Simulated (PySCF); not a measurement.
This PySCF input asks for the NMR shieldings of SMILES OC1CC[AsH]CC1, C5H11AsO; the geometry comes from GFN2-xTB.

```python
import basis_set_exchange as bse
import numpy as np
from pyscf import gto, dft
from pyscf.prop import nmr

atoms = """
O    -1.333078    1.904138    0.699524
C    -0.631824    0.906876   -0.019272
C     0.836194    1.037413    0.380291
C     1.761071    0.189028   -0.477122
As    1.390885   -1.753442   -0.365468
C    -0.570743   -1.570479   -0.583781
C    -1.189923   -0.485262    0.283930
H    -2.278202    1.797758    0.545641
H    -0.727680    1.101399   -1.103458
H     1.104471    2.094253    0.298341
H     0.929710    0.757896    1.433626
H     1.670184    0.483220   -1.528223
H     2.799336    0.371139   -0.184627
H     1.334469   -1.769844    1.144409
H    -1.047249   -2.530532   -0.363037
H    -0.764048   -1.355848   -1.640493
H    -1.016325   -0.704966    1.341999
H    -2.276005   -0.466428    0.126062
"""
names = dict.fromkeys(["O", "C", "As", "H"], "pcSseg-1")
basis = {el: gto.basis.parse(bse.get_basis(n, elements=[el], fmt="nwchem")) for el, n in names.items()}
mol = gto.M(atom=atoms, basis=basis, charge=0, verbose=0)
mf = dft.RKS(mol, xc="PBE0")
mf.grids.level = 2
mf.grids.alignment = dft.numint.BLKSIZE   # the property module wants whole blocks of grid points
mf.conv_tol = 1e-9
mf.kernel()

calc = nmr.RKS(mf)   # GIAO
C = mf.mo_coeff
Co = C[:, mf.mo_occ > 0]
resp = mf.gen_response(singlet=True, hermi=2)
def vind(x):   # induced exchange potential for any number of trial vectors
    d = np.einsum("pi,xij,qj->xpq", C, 2 * x.reshape(-1, C.shape[1], Co.shape[1]), Co, optimize=True)
    return np.einsum("xpq,pi,qj->xij", resp(d - d.transpose(0, 2, 1)), C, Co, optimize=True).ravel()
mo1, _ = nmr.rhf.solve_mo1(calc, with_cphf=vind)
sigma = calc.kernel(mo1)
for i, s in enumerate(sigma):   # ppm
    print("%2d %-2s %9.2f" % (i, mol.atom_pure_symbol(i), np.trace(s) / 3))
```

Q: Give the expected output.

A: 
```
 0 O     259.16
 1 C     109.48
 2 C     144.63
 3 C     163.41
 4 As   1498.18
 5 C     163.76
 6 C     140.51
 7 H      31.23
 8 H      28.13
 9 H      29.11
10 H      30.17
11 H      30.24
12 H      29.86
13 H      28.46
14 H      29.91
15 H      30.25
16 H      30.02
17 H      29.59
```

These numbers come from an equivalent density-fitted implementation of the same equations, which agrees with the script to about 0.01 ppm for H and up to a few tenths of a ppm for heavy atoms, so last digits may differ.

Relativistic effects, spin–orbit coupling among them, are left out; they matter for As and for the light atoms bonded to it.

Size and cost of the density-fitted run: 198 basis functions, 41 s wall time on 1 thread of an Arm Neoverse V2, shared host; peak memory 0.86 GiB.
